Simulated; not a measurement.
# A rate constant, worked out

An elementary step of BHBrOF, singlet (BHBrOF ([OH][B]([F])[Br]) → BOF + HBr; B–Br, O–H broken or loosened, Br–H formed or tightened). The start structure is the reactant molecule, and the electronic barrier above it is 2.368 eV by CCSD(T) at an estimated basis limit (MP2 extrapolated from triple and quadruple zeta, plus CCSD(T) − MP2 in triple zeta). Computed with an electronic-structure code (basis: def2-TZVPP and def2-QZVPP); correlated methods freeze the cores. Filled d shells of the heavier atoms are correlated. The def2 sets are not built for correlating such inner shells, so the correlated values are less sure here. Extrapolation: Hartree–Fock as exp(−7.88 √X), correlation as X^−2.97. Harmonic wavenumbers at PBE0-D4/def2-TZVP, in cm⁻¹:

Start: 293, 345, 560, 565, 611, 987, 1238, 1492, 3901.

Saddle: 960i, 156, 410, 473, 517, 707, 1012, 1415, 1973.

(1) Work out the transition-state-theory rate constant at 600 K from these numbers alone (harmonic vibrations; rotation, path degeneracy and anharmonicity left out), and the Wigner tunnelling factor. Use 1 cm⁻¹ = 1.2398 × 10⁻⁴ eV and k_B = 8.617 × 10⁻⁵ eV/K.

T1 diagnostic: at most 0.013.

Answers

(1) Zero-point energies, half the sums: start 9992/2 cm⁻¹ = 0.6194 eV; saddle, real modes only, 6663/2 cm⁻¹ = 0.4131 eV.
Barrier with zero-point energy: 2.368 + 0.4131 − 0.6194 = 2.1617 eV.
k_BT = 0.05170 eV, so the barrier is 41.81 k_BT.
Vibrational partition functions from the zero-point level, ln q = −Σ ln(1 − exp(−hν/k_BT)): start 2.302, saddle 2.701.
k = (k_BT/h) exp(ln q‡ − ln q) exp(−E0/k_BT), with log₁₀(k_BT/h in s⁻¹) = 13.10: log₁₀ k = 13.10 + (0.399 − 41.81)/2.3026 = -4.88, so k ≈ 1 × 10^(-5) s⁻¹.
Wigner factor: 1 + (hν‡/k_BT)²/24 = 1 + (2.30)²/24 = 1.22. A change of 1 kcal/mol (0.043 eV) in the barrier would change k by a factor of 2.3 at this temperature.

Labels in which every atom is bracketed show which atoms are joined, not bond orders.

For scale, one of the runs: CCSD(T)/def2-TZVPP, 155 basis functions, launched by `dft run in.yaml --threads 2 --pin off --events-out ev --progress --plain --max-ram 4352MiB`. Time: 45 s of wall clock on 2 CPU threads of an Arm Neoverse V2; the host was shared. Peak host memory: 1.2 GiB.
